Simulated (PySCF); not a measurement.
## Basis-set dependence of population analyses: `BOC(C)C`

Compound: C3H9BO.
Bonds: B1–O2, O2–C3, C3–C4, C3–C5. Hydrogens: H6, H7 on B1; H8 on C3; H9, H10, H11 on C4; H12, H13, H14 on C5.

PBE0 throughout (PySCF), one geometry, spherical d and f functions. Isolated species at its PBE0-D3(BJ)/def2-SVP geometry (one conformer only). Atoms taken as equivalent share a column and are averaged.

Mulliken charges (e):

```json
{"basis": "STO-3G", "functions": "34", "B1": "+0.156", "O2": "-0.222", "C3": "+0.055", "C4/C5": "-0.238", "H6/H7": "-0.064", "H8": "+0.087", "H9 (×6)": "+0.088"}
{"basis": "6-31G", "functions": "63", "B1": "+0.299", "O2": "-0.493", "C3": "+0.050", "C4/C5": "-0.473", "H6/H7": "-0.062", "H8": "+0.166", "H9 (×6)": "+0.175"}
{"basis": "pcSseg-0", "functions": "63", "B1": "+0.278", "O2": "-0.607", "C3": "-0.112", "C4/C5": "-0.595", "H6/H7": "-0.024", "H8": "+0.254", "H9 (×6)": "+0.238"}
{"basis": "6-31G*", "functions": "88", "B1": "+0.161", "O2": "-0.358", "C3": "+0.095", "C4/C5": "-0.530", "H6/H7": "-0.046", "H8": "+0.161", "H9 (×6)": "+0.182"}
{"basis": "cc-pVDZ", "functions": "115", "B1": "+0.063", "O2": "-0.142", "C3": "-0.005", "C4/C5": "-0.040", "H6/H7": "-0.076", "H8": "+0.025", "H9 (×6)": "+0.049"}
{"basis": "def2-SVP", "functions": "115", "B1": "+0.092", "O2": "-0.215", "C3": "+0.030", "C4/C5": "-0.047", "H6/H7": "-0.070", "H8": "+0.035", "H9 (×6)": "+0.048"}
{"basis": "6-311+G(2d,p)", "functions": "189", "B1": "+0.133", "O2": "-0.152", "C3": "+0.008", "C4/C5": "-0.495", "H6/H7": "-0.017", "H8": "+0.110", "H9 (×6)": "+0.154"}
{"basis": "aug-cc-pVDZ", "functions": "196", "B1": "-1.038", "O2": "-0.564", "C3": "+0.411", "C4/C5": "+0.554", "H6/H7": "+0.547", "H8": "-0.358", "H9 (×6)": "-0.109"}
{"basis": "def2-TZVP", "functions": "209", "B1": "+0.034", "O2": "-0.223", "C3": "+0.117", "C4/C5": "-0.361", "H6/H7": "-0.011", "H8": "+0.069", "H9 (×6)": "+0.124"}
{"basis": "IGLO-III", "functions": "265", "B1": "+0.309", "O2": "-0.348", "C3": "+0.095", "C4/C5": "-0.371", "H6/H7": "-0.081", "H8": "+0.107", "H9 (×6)": "+0.123"}
{"basis": "cc-pVTZ", "functions": "276", "B1": "+0.008", "O2": "-0.195", "C3": "+0.146", "C4/C5": "-0.281", "H6/H7": "-0.029", "H8": "+0.066", "H9 (×6)": "+0.099"}
{"basis": "pcSseg-2", "functions": "306", "B1": "+0.373", "O2": "-0.478", "C3": "+0.190", "C4/C5": "-0.050", "H6/H7": "-0.096", "H8": "+0.006", "H9 (×6)": "+0.034"}
```

IAO charges (e):

| basis | functions | B1 | O2 | C3 | C4/C5 | H6/H7 | H8 | H9 (×6) |
| --- | --- | --- | --- | --- | --- | --- | --- | --- |
| STO-3G | 34 | +0.073 | -0.224 | +0.016 | -0.400 | -0.020 | +0.128 | +0.141 |
| 6-31G | 63 | +0.100 | -0.337 | +0.088 | -0.437 | -0.009 | +0.129 | +0.152 |
| pcSseg-0 | 63 | +0.094 | -0.323 | +0.080 | -0.429 | -0.013 | +0.131 | +0.150 |
| 6-31G* | 88 | +0.138 | -0.354 | +0.113 | -0.420 | -0.021 | +0.121 | +0.144 |
| cc-pVDZ | 115 | +0.116 | -0.344 | +0.116 | -0.419 | -0.016 | +0.122 | +0.143 |
| def2-SVP | 115 | +0.125 | -0.343 | +0.115 | -0.408 | -0.021 | +0.119 | +0.140 |
| 6-311+G(2d,p) | 189 | +0.126 | -0.357 | +0.112 | -0.430 | -0.016 | +0.125 | +0.148 |
| aug-cc-pVDZ | 196 | +0.120 | -0.353 | +0.114 | -0.428 | -0.015 | +0.124 | +0.147 |
| def2-TZVP | 209 | +0.129 | -0.358 | +0.114 | -0.431 | -0.017 | +0.124 | +0.148 |
| IGLO-III | 265 | +0.128 | -0.358 | +0.113 | -0.431 | -0.016 | +0.125 | +0.148 |
| cc-pVTZ | 276 | +0.128 | -0.357 | +0.114 | -0.432 | -0.017 | +0.124 | +0.148 |
| pcSseg-2 | 306 | +0.131 | -0.359 | +0.114 | -0.431 | -0.017 | +0.124 | +0.148 |

Hirshfeld charges (e):

```csv
basis,functions,B1,O2,C3,C4/C5,H6/H7,H8,H9 (×6)
STO-3G,34,+0.111,-0.104,+0.104,-0.043,-0.083,+0.015,+0.021
6-31G,63,+0.136,-0.151,+0.076,-0.103,-0.065,+0.032,+0.041
pcSseg-0,63,+0.139,-0.135,+0.082,-0.106,-0.072,+0.028,+0.041
6-31G*,88,+0.142,-0.145,+0.071,-0.104,-0.067,+0.033,+0.040
cc-pVDZ,115,+0.140,-0.125,+0.065,-0.115,-0.070,+0.035,+0.042
def2-SVP,115,+0.144,-0.132,+0.067,-0.118,-0.070,+0.036,+0.043
"6-311+G(2d,p)",189,+0.161,-0.157,+0.049,-0.119,-0.066,+0.040,+0.046
aug-cc-pVDZ,196,+0.155,-0.150,+0.050,-0.126,-0.064,+0.041,+0.048
def2-TZVP,209,+0.157,-0.151,+0.053,-0.122,-0.065,+0.040,+0.046
IGLO-III,265,+0.157,-0.152,+0.050,-0.126,-0.064,+0.040,+0.047
cc-pVTZ,276,+0.154,-0.144,+0.055,-0.123,-0.067,+0.039,+0.046
pcSseg-2,306,+0.159,-0.152,+0.050,-0.127,-0.065,+0.040,+0.048
```

ESP-fitted charges (e):

| basis | functions | B1 | O2 | C3 | C4/C5 | H6/H7 | H8 | H9 (×6) |
| --- | --- | --- | --- | --- | --- | --- | --- | --- |
| STO-3G | 34 | +0.252 | -0.256 | +0.510 | -0.653 | -0.129 | +0.020 | +0.173 |
| 6-31G | 63 | +0.445 | -0.498 | +0.625 | -0.647 | -0.150 | -0.005 | +0.171 |
| pcSseg-0 | 63 | +0.474 | -0.523 | +0.754 | -0.779 | -0.165 | -0.020 | +0.200 |
| 6-31G* | 88 | +0.360 | -0.397 | +0.642 | -0.672 | -0.136 | -0.022 | +0.172 |
| cc-pVDZ | 115 | +0.328 | -0.385 | +0.615 | -0.605 | -0.125 | -0.026 | +0.155 |
| def2-SVP | 115 | +0.354 | -0.402 | +0.614 | -0.610 | -0.133 | -0.021 | +0.157 |
| 6-311+G(2d,p) | 189 | +0.365 | -0.429 | +0.692 | -0.721 | -0.131 | -0.024 | +0.183 |
| aug-cc-pVDZ | 196 | +0.361 | -0.414 | +0.667 | -0.699 | -0.131 | -0.020 | +0.178 |
| def2-TZVP | 209 | +0.362 | -0.415 | +0.689 | -0.715 | -0.133 | -0.026 | +0.181 |
| IGLO-III | 265 | +0.363 | -0.417 | +0.671 | -0.695 | -0.132 | -0.024 | +0.177 |
| cc-pVTZ | 276 | +0.358 | -0.406 | +0.667 | -0.689 | -0.132 | -0.025 | +0.175 |
| pcSseg-2 | 306 | +0.379 | -0.427 | +0.685 | -0.713 | -0.137 | -0.024 | +0.181 |

Some averages cover members that differ in this geometry, most widely: H6/H7, Mulliken in aug-cc-pVDZ +0.364 to +0.729; H9 (×6), Mulliken in aug-cc-pVDZ -0.169 to -0.069; H6/H7, Mulliken in pcSseg-0 -0.043 to -0.006; H6/H7, Mulliken in cc-pVDZ -0.092 to -0.059 e.

Problem. Which scheme is steadiest as the basis changes?

Solution. Largest range over the bases for any column: Hirshfeld 0.08 e, IAO 0.13 e, ESP-fitted 0.27 e, Mulliken 1.41 e. Hirshfeld charges move least and Mulliken charges most, counted in e. Without the minimal STO-3G basis the ranges are Hirshfeld 0.03, IAO 0.04, ESP-fitted 0.17, Mulliken 1.41 e.

Problem. How much do the charges still move between the two largest bases, cc-pVTZ and pcSseg-2?

Solution. At most, over all atoms: Mulliken 0.365 e, IAO 0.003 e, Hirshfeld 0.008 e, ESP-fitted 0.024 e.

Problem. What do the same runs give for the total energy, the frontier levels and the dipole moment?

Solution. 
```
        basis  energy (Eh)  HOMO (eV)  LUMO (eV)  μ (D)
       STO-3G    -216.8526      -5.89       3.63   2.21
        6-31G    -219.5073      -8.23       0.15   2.05
     pcSseg-0    -219.0718      -8.37      -0.04   2.21
       6-31G*    -219.5691      -8.27       0.29   1.87
      cc-pVDZ    -219.5819      -8.32      -0.03   1.86
     def2-SVP    -219.4134      -8.36      -0.07   1.94
6-311+G(2d,p)    -219.6374      -8.47      -0.41   1.84
  aug-cc-pVDZ    -219.5946      -8.44      -0.43   1.82
    def2-TZVP    -219.6545      -8.45      -0.29   1.81
     IGLO-III    -219.6614      -8.46      -0.38   1.81
      cc-pVTZ    -219.6501      -8.44      -0.23   1.82
     pcSseg-2    -219.6566      -8.46      -0.35   1.83
```

The dipole is fixed by the density alone, so its range of 0.40 D shows that the density itself changes with the basis, not only its division among atoms.

Time and hardware: 12 timed runs behind this (inputs of 14 atoms) took 2.7 to 41 s of wall time each (median 14 s), on one thread of Arm Neoverse V1. For example: PBE0/STO-3G NMR shielding, 2.7 s; PBE0/6-31G NMR shielding, 5.1 s; PBE0/def2-SVP NMR shielding, 8.9 s; PBE0/6-311+G(2d,p) NMR shielding, 23 s; PBE0/IGLO-III NMR shielding, 29 s; PBE0/pcSseg-2 NMR shielding, 41 s. This isn't a like-for-like benchmark. The hosts were shared with other jobs.
